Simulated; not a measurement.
The gradient vanishes at this geometry of [HfH3]+ (point group C3v).

```xyz
4

Hf     0.0000     0.4510     0.0000
H     -0.7990    -0.3492     1.3839
H     -0.7990    -0.3492    -1.3839
H      1.5980    -0.3492     0.0000
```
Charge +1, spin multiplicity 1.

Problem. Minimum or saddle, according to PBE0-D3(BJ)/def2-TZVP with def2 ECPs, restricted as run?

Solution. Minimum. Vibrational wavenumbers (cm⁻¹): 499, 604, 604, 1870, 1870, 1899. The finite-difference Hessian keeps the D3 coordination weights fixed. Spin–orbit coupling is left out, which matters for heavy atoms.
